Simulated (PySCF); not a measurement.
PySCF input for Be(SH)(SeH) (BeH2SSe), SMILES [SH][Be][SeH], HF/def2-TZVPD. Geometry optimised at B3LYP-D3(BJ)/def2-TZVP. One conformer was computed; it need not be the lowest.

```python
import numpy as np
from pyscf import gto, scf, dft, lo
from pyscf.data import radii
from pyscf.prop.polarizability import rks as pol

mol = gto.M(
    atom='''
    Be    0.04087181    0.37889257   -0.57956298
    S     0.16265613    1.43048219   -2.15745653
    H    -1.10362100    1.87272694   -2.03803410
    Se   -0.03387540   -0.71709494    1.13206164
    H    -0.51060062   -1.89478417    0.38549481
    ''',
    basis='def2-TZVPD',
    charge=0,
    spin=0,
    max_memory=1600,
    verbose=4,
)
mf = scf.RHF(mol).density_fit(auxbasis='def2-universal-jkfit')
mf.conv_tol = 1e-10
mf.max_cycle = 100
mf.kernel()
mf.analyze()

# [left out here: the lines that compute and print the populations, bond orders and multipoles]
```

Log of the run:

```
[...]
MO #7   energy= -8.95461775365722  occ= 2
MO #8   energy= -8.89686270569709  occ= 2
MO #9   energy= -6.63603222594932  occ= 2
MO #10  energy= -6.63522939430568  occ= 2
MO #11  energy= -6.63472335951317  occ= 2
MO #12  energy= -6.63131268119703  occ= 2
MO #13  energy= -6.62791628872648  occ= 2
MO #14  energy= -6.62603738257722  occ= 2
MO #15  energy= -4.73050430254133  occ= 2
MO #16  energy= -2.62018931148112  occ= 2
MO #17  energy= -2.6178510842509   occ= 2
MO #18  energy= -2.61568411749092  occ= 2
MO #19  energy= -2.61165363024859  occ= 2
MO #20  energy= -2.61150200056215  occ= 2
MO #21  energy= -0.959550280469912 occ= 2
MO #22  energy= -0.909581145188714 occ= 2
MO #23  energy= -0.55401205544144  occ= 2
MO #24  energy= -0.52149625365205  occ= 2
MO #25  energy= -0.465612324626154 occ= 2
MO #26  energy= -0.428025717974013 occ= 2
MO #27  energy= -0.389706095926769 occ= 2
MO #28  energy= -0.363787784914134 occ= 2
MO #29  energy= 0.0342757483070667 occ= 0
MO #30  energy= 0.048931567703692  occ= 0
MO #31  energy= 0.0582355177745665 occ= 0
MO #32  energy= 0.0604096884590805 occ= 0
MO #33  energy= 0.0743961408208518 occ= 0
MO #34  energy= 0.0798572830785078 occ= 0
MO #35  energy= 0.0802671109475415 occ= 0
MO #36  energy= 0.0924025306226601 occ= 0
MO #37  energy= 0.0932683854700179 occ= 0
MO #38  energy= 0.102363807008884  occ= 0
MO #39  energy= 0.121688692011049  occ= 0
MO #40  energy= 0.133448387443502  occ= 0
MO #41  energy= 0.149626633908246  occ= 0
MO #42  energy= 0.161715662689162  occ= 0
MO #43  energy= 0.165705326566688  occ= 0
MO #44  energy= 0.170675536149487  occ= 0
MO #45  energy= 0.199536535968381  occ= 0
MO #46  energy= 0.223384887273803  occ= 0
MO #47  energy= 0.227439307388958  occ= 0
MO #48  energy= 0.245874869406007  occ= 0
MO #49  energy= 0.250038471022529  occ= 0
MO #50  energy= 0.254907638925326  occ= 0
MO #51  energy= 0.264084513334398  occ= 0
MO #52  energy= 0.273823197778184  occ= 0
MO #53  energy= 0.27942162748655   occ= 0
MO #54  energy= 0.293963106763001  occ= 0
MO #55  energy= 0.315046427185824  occ= 0
MO #56  energy= 0.32031066490936   occ= 0
MO #57  energy= 0.328316286819928  occ= 0
MO #58  energy= 0.3435138034525    occ= 0
MO #59  energy= 0.358974503737769  occ= 0
MO #60  energy= 0.374439988511817  occ= 0
MO #61  energy= 0.396589923070518  occ= 0
MO #62  energy= 0.419346505580045  occ= 0
MO #63  energy= 0.434598458764771  occ= 0
MO #64  energy= 0.440527941645031  occ= 0
MO #65  energy= 0.466206690661988  occ= 0
MO #66  energy= 0.488992262718204  occ= 0
MO #67  energy= 0.502173780084212  occ= 0
MO #68  energy= 0.507798252489822  occ= 0
MO #69  energy= 0.519154447525667  occ= 0
MO #70  energy= 0.536251382534782  occ= 0
MO #71  energy= 0.551986308221753  occ= 0
MO #72  energy= 0.578227163002293  occ= 0
MO #73  energy= 0.599316011820626  occ= 0
MO #74  energy= 0.618809772769192  occ= 0
MO #75  energy= 0.634601077372031  occ= 0
MO #76  energy= 0.65402566582726   occ= 0
MO #77  energy= 0.658006305010124  occ= 0
MO #78  energy= 0.663920230494213  occ= 0
MO #79  energy= 0.695476996086665  occ= 0
MO #80  energy= 0.709967348845611  occ= 0
MO #81  energy= 0.721532802405931  occ= 0
MO #82  energy= 0.747916725541153  occ= 0
MO #83  energy= 0.808098531987174  occ= 0
MO #84  energy= 0.872827163942564  occ= 0
MO #85  energy= 0.910305134389112  occ= 0
MO #86  energy= 0.9788891714269    occ= 0
MO #87  energy= 1.00107876342679   occ= 0
MO #88  energy= 1.00894712232738   occ= 0
MO #89  energy= 1.11637197873988   occ= 0
MO #90  energy= 1.19808006088406   occ= 0
MO #91  energy= 1.28963449252461   occ= 0
MO #92  energy= 1.4704633096022    occ= 0
MO #93  energy= 1.52422689620553   occ= 0
MO #94  energy= 1.55269618430133   occ= 0
MO #95  energy= 1.56057874031931   occ= 0
MO #96  energy= 1.56632731033646   occ= 0
MO #97  energy= 1.58461907658689   occ= 0
MO #98  energy= 1.62031765450012   occ= 0
MO #99  energy= 1.63199370123011   occ= 0
MO #100 energy= 1.70343306947924   occ= 0
MO #101 energy= 1.72613481952984   occ= 0
MO #102 energy= 1.74908483075794   occ= 0
MO #103 energy= 1.78078290374223   occ= 0
MO #104 energy= 1.82974165979023   occ= 0
MO #105 energy= 1.86406098968862   occ= 0
MO #106 energy= 1.87927161275252   occ= 0
MO #107 energy= 1.89273559523516   occ= 0
MO #108 energy= 1.90524289204228   occ= 0
MO #109 energy= 1.94888972664894   occ= 0
MO #110 energy= 1.95955014343237   occ= 0
MO #111 energy= 1.9633269779822    occ= 0
MO #112 energy= 1.96532404712656   occ= 0
MO #113 energy= 1.96833835604796   occ= 0
MO #114 energy= 2.10154160317325   occ= 0
MO #115 energy= 2.19496563538805   occ= 0
MO #116 energy= 2.21334107881102   occ= 0
MO #117 energy= 2.21492197097099   occ= 0
MO #118 energy= 2.24550381186255   occ= 0
MO #119 energy= 2.26492683615447   occ= 0
MO #120 energy= 2.290888949185     occ= 0
MO #121 energy= 2.37942716086209   occ= 0
MO #122 energy= 2.41506600754969   occ= 0
MO #123 energy= 2.48114926158722   occ= 0
MO #124 energy= 2.52529153747756   occ= 0
MO #125 energy= 2.77667988882058   occ= 0
MO #126 energy= 2.90574872670119   occ= 0
MO #127 energy= 3.06216265739334   occ= 0
MO #128 energy= 3.17605018940043   occ= 0
MO #129 energy= 3.29219639919669   occ= 0
MO #130 energy= 3.98497778766001   occ= 0
MO #131 energy= 4.02084364432243   occ= 0
MO #132 energy= 4.03123708120476   occ= 0
MO #133 energy= 4.06013710360774   occ= 0
MO #134 energy= 4.22620791768208   occ= 0
MO #135 energy= 5.82781572231905   occ= 0
MO #136 energy= 5.84060210516188   occ= 0
MO #137 energy= 6.92558931080628   occ= 0
MO #138 energy= 7.45910178741654   occ= 0
MO #139 energy= 8.78107888220623   occ= 0
MO #140 energy= 9.65665766893624   occ= 0
MO #141 energy= 9.75524548606732   occ= 0
MO #142 energy= 10.0302224735549   occ= 0
MO #143 energy= 19.8457472501234   occ= 0
 ** Mulliken pop on meta-lowdin orthogonal AOs  **
 ** Mulliken pop  **
pop of  0 Be 1s           1.99999
pop of  0 Be 2s           0.60831
pop of  0 Be 3s           0.00669
pop of  0 Be 4s           0.00038
pop of  0 Be 5s           0.00053
pop of  0 Be 2px          0.02409
pop of  0 Be 2py          0.02936
pop of  0 Be 2pz          0.03414
pop of  0 Be 3px          0.00569
pop of  0 Be 3py          0.01185
pop of  0 Be 3pz          0.02055
pop of  0 Be 4px          0.00008
pop of  0 Be 4py          0.00029
pop of  0 Be 4pz          0.00050
pop of  0 Be 5px          0.00066
pop of  0 Be 5py          0.00572
pop of  0 Be 5pz          0.01353
pop of  0 Be 3dxy         0.00158
pop of  0 Be 3dyz         0.00247
pop of  0 Be 3dz^2        0.00329
pop of  0 Be 3dxz         0.00233
pop of  0 Be 3dx2-y2      0.00134
pop of  1 S 1s            2.00000
pop of  1 S 2s            1.99995
pop of  1 S 3s            1.76353
pop of  1 S 4s            0.00572
pop of  1 S 5s            0.00152
pop of  1 S 6s            0.00101
pop of  1 S 2px           1.99998
pop of  1 S 2py           1.99999
pop of  1 S 2pz           1.99999
pop of  1 S 3px           1.31316
pop of  1 S 3py           1.75397
pop of  1 S 3pz           1.79608
pop of  1 S 4px           0.00565
pop of  1 S 4py           0.00549
pop of  1 S 4pz           0.00264
pop of  1 S 5px           0.00013
pop of  1 S 5py           0.00125
pop of  1 S 5pz           0.00248
pop of  1 S 6px           0.00013
pop of  1 S 6py           0.00033
pop of  1 S 6pz           0.00035
pop of  1 S 7px           0.00004
pop of  1 S 7py           0.00016
pop of  1 S 7pz           0.00026
pop of  1 S 3dxy          0.00455
pop of  1 S 3dyz          0.01459
pop of  1 S 3dz^2         0.01558
pop of  1 S 3dxz          0.00472
pop of  1 S 3dx2-y2       0.01085
pop of  1 S 4dxy          0.00109
pop of  1 S 4dyz          0.00069
pop of  1 S 4dz^2         0.00234
pop of  1 S 4dxz          0.00158
pop of  1 S 4dx2-y2       0.00064
pop of  1 S 5dxy          0.00037
pop of  1 S 5dyz          0.00251
pop of  1 S 5dz^2         0.00125
pop of  1 S 5dxz          0.00077
pop of  1 S 5dx2-y2       0.00036
pop of  1 S 4f-3          0.00031
pop of  1 S 4f-2          0.00028
pop of  1 S 4f-1          0.00188
pop of  1 S 4f+0          0.00039
pop of  1 S 4f+1          0.00013
pop of  1 S 4f+2          0.00070
pop of  1 S 4f+3          0.00016
pop of  2 H 1s            0.89622
pop of  2 H 2s            0.00789
pop of  2 H 3s            0.00082
pop of  2 H 2px           0.00370
pop of  2 H 2py           0.00248
pop of  2 H 2pz           0.00150
pop of  2 H 3px           0.00177
pop of  2 H 3py           0.00078
pop of  2 H 3pz           0.00113
pop of  3 Se 1s           1.99997
pop of  3 Se 2s           1.99973
pop of  3 Se 3s           1.99908
pop of  3 Se 4s           1.77975
pop of  3 Se 5s           0.00554
pop of  3 Se 6s           0.00285
pop of  3 Se 7s           0.00128
pop of  3 Se 2px          1.99999
pop of  3 Se 2py          1.99999
pop of  3 Se 2pz          1.99999
pop of  3 Se 3px          1.99993
pop of  3 Se 3py          1.99991
pop of  3 Se 3pz          1.99992
pop of  3 Se 4px          1.86142
pop of  3 Se 4py          1.26890
pop of  3 Se 4pz          1.64465
pop of  3 Se 5px          0.00360
pop of  3 Se 5py          0.00760
pop of  3 Se 5pz          0.00127
pop of  3 Se 6px          0.00067
pop of  3 Se 6py          0.00107
pop of  3 Se 6pz          0.00298
pop of  3 Se 7px          0.00030
pop of  3 Se 7py          0.00043
pop of  3 Se 7pz          0.00079
pop of  3 Se 3dxy         1.99996
pop of  3 Se 3dyz         1.99994
pop of  3 Se 3dz^2        1.99996
pop of  3 Se 3dxz         1.99996
pop of  3 Se 3dx2-y2      1.99996
pop of  3 Se 4dxy         0.00276
pop of  3 Se 4dyz         0.01851
pop of  3 Se 4dz^2        0.01039
pop of  3 Se 4dxz         0.00848
pop of  3 Se 4dx2-y2      0.00236
pop of  3 Se 5dxy         0.00068
pop of  3 Se 5dyz         0.00054
pop of  3 Se 5dz^2        0.00165
pop of  3 Se 5dxz         0.00202
pop of  3 Se 5dx2-y2      0.00043
pop of  3 Se 6dxy         0.00018
pop of  3 Se 6dyz         0.00105
pop of  3 Se 6dz^2        0.00112
pop of  3 Se 6dxz         0.00028
pop of  3 Se 6dx2-y2      0.00032
pop of  3 Se 7dxy         0.00002
pop of  3 Se 7dyz         0.00023
pop of  3 Se 7dz^2        0.00020
pop of  3 Se 7dxz         0.00003
pop of  3 Se 7dx2-y2      0.00004
pop of  3 Se 4f-3         0.00036
pop of  3 Se 4f-2         0.00042
pop of  3 Se 4f-1         0.00138
pop of  3 Se 4f+0         0.00030
pop of  3 Se 4f+1         0.00039
pop of  3 Se 4f+2         0.00108
pop of  3 Se 4f+3         0.00043
pop of  4 H 1s            0.93815
pop of  4 H 2s            0.00560
pop of  4 H 3s            0.00054
pop of  4 H 2px           0.00185
pop of  4 H 2py           0.00343
pop of  4 H 2pz           0.00114
pop of  4 H 3px           0.00051
pop of  4 H 3py           0.00097
pop of  4 H 3pz           0.00155
 [note: PySCF takes these on meta-Lowdin orbitals]
 ** Mulliken atomic charges  **
charge of    0Be =      1.22664
charge of    1S =     -0.71957
charge of    2H =      0.08371
charge of    3Se =     -0.63706
charge of    4H =      0.04627
Dipole moment(X, Y, Z, Debye): -0.88557, -0.20462, -0.22983
Mulliken charges [ 0.2361 -0.3501  0.2216 -0.2648  0.1571] spin [0. 0. 0. 0. 0.]
lowdin charges [-0.2078  0.3387 -0.2464  0.3765 -0.2611] spin [0. 0. 0. 0. 0.]
meta_lowdin charges [ 1.2266 -0.7196  0.0837 -0.6371  0.0463] spin [0. 0. 0. 0. 0.]
IAO charges [ 1.3943 -0.7967  0.0789 -0.7097  0.0332] spin [0. 0. 0. 0. 0.]
bond order Be1-S2: Mayer 1.273, Wiberg (Lowdin) 1.551
bond order Be1-H3: Mayer 0.023, Wiberg (Lowdin) 0.236
bond order S2-H3: Mayer 0.880, Wiberg (Lowdin) 1.485
bond order Be1-Se4: Mayer 1.217, Wiberg (Lowdin) 1.525
bond order S2-Se4: Mayer 0.078, Wiberg (Lowdin) 0.211
bond order Be1-H5: Mayer 0.015, Wiberg (Lowdin) 0.228
bond order Se4-H5: Mayer 0.909, Wiberg (Lowdin) 1.488
dipole / D [-0.8856 -0.2046 -0.2298] traceless quadrupole (Buckingham) / D A [[ 3.0719 -1.6906  3.0374]
 [-1.6906  3.2952  3.8205]
 [ 3.0374  3.8205 -6.3672]]
ESP charges [ 0.455  -0.3702  0.1379 -0.3301  0.1074]
Isotropic polarizability 63.4603696378
Polarizability anisotropy 13.0354212858
```

Self-consistency was reached. Polarizabilities are in bohr³. The printed anisotropy is formed from the diagonal elements of the tensor only, so it depends on the axes; the off-diagonal yz element is large here (−11.08 bohr³), and the rotationally invariant anisotropy is considerably larger.

Cost: around 9 core-seconds (rough).
